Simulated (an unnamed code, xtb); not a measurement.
## Relative energy of two isomers of C6H2N2

We compare a, `C=C=C=C(C#N)C#N`, a singlet, with b, `C=C(C#N)C#CC#N`, a singlet. Both are isolated molecules in the gas phase, relaxed with B3LYP/def2-SVP.

a (Å):

```xyz
10

C    -0.9440   -3.4527   -2.2686
C    -0.1646   -2.6120   -1.6097
C     0.5813   -1.8072   -0.9789
C     1.3721   -0.9532   -0.3088
C     0.9147   -0.3035    0.8904
C     2.7034   -0.6590   -0.7676
N     0.5433    0.2193    1.8581
N     3.7772   -0.4233   -1.1404
H    -1.9575   -3.6760   -1.9184
H    -0.5965   -3.9478   -3.1818
```

b (Å):

```csv
atom,x (Å),y (Å),z (Å)
C,-0.0954,-3.1434,-2.0791
C,0.7450,-2.6063,-1.1645
C,1.8090,-3.3935,-0.5849
C,0.6376,-1.2508,-0.7199
C,0.5598,-0.0985,-0.3302
C,0.4649,1.2024,0.1041
N,2.6638,-4.0231,-0.1179
N,0.3822,2.3052,0.4706
H,-0.8979,-2.5451,-2.5145
H,0.0155,-4.1820,-2.3959
```

Runs give these differences E(b) − E(a): GFN2-xTB −6.3 kcal/mol; HF/STO-3G −19.8 kcal/mol (at GFN2-xTB geometries); r2SCAN-D4/def2-SVP −7.4 kcal/mol (at GFN2-xTB geometries).

Question: Estimate E(b) − E(a) at the level CCSD(T)/def2-SVP + ΔMP2/def2-TZVPP.

Answer: Calculated at CCSD(T)/def2-SVP + ΔMP2/def2-TZVPP: E(b) − E(a) = −10.9 kcal/mol, so structure b lies lower.

How the difference moves with the method:

| level | geometry | E(b) − E(a) (kcal/mol) | departure from the last row (kcal/mol) | job, with rough time for the two |
| --- | --- | --- | --- | --- |
| GFN2-xTB | GFN2-xTB | −6.3 | +4.6 | optimisation |
| HF/STO-3G | GFN2-xTB | −19.8 | −8.9 | single point, 0.69 s |
| r2SCAN-D4/def2-SVP | GFN2-xTB | −7.4 | +3.5 | single point, 4.2 s |
| B3LYP/def2-SVP | B3LYP/def2-SVP | −8.0 | +2.8 | optimisation, 38 s |
| HF/def2-SVP | B3LYP/def2-SVP | −12.5 | −1.6 | part of the CCSD(T) run |
| MP2/def2-SVP | B3LYP/def2-SVP | −15.6 | −4.7 | part of the CCSD(T) run |
| CCSD(T)/def2-SVP | B3LYP/def2-SVP | −11.2 | −0.3 | single point |
| CCSD(T)/def2-SVP + ΔMP2/def2-TZVPP | B3LYP/def2-SVP | −10.9 |  | single point, 72 s |

As drawn, b has 1 C–C, 1 C≡C in place of 2 C=C.

None of the levels shown reverses the order. The largest departure from CCSD(T)/def2-SVP + ΔMP2/def2-TZVPP is that of HF/STO-3G, 8.9 kcal/mol. The last row adds to CCSD(T) the change of the MP2 difference between the two basis sets, here +0.3 kcal/mol.

With thermal terms from frequencies at re-optimised GFN2-xTB minima (ideal gas, soft modes damped towards free rotors, one conformer each, 298.15 K, 1 atm): the zero-point term adds +0.7 kcal/mol; ΔH is −10.3 and ΔG −10.5 kcal/mol.

The correlated steps freeze 8 core orbitals. Programs: unnamed code, xtb 6.7.1; the last row on 2 threads of Intel(R) Xeon(R) Processor @ 2.70GHz on a shared host.
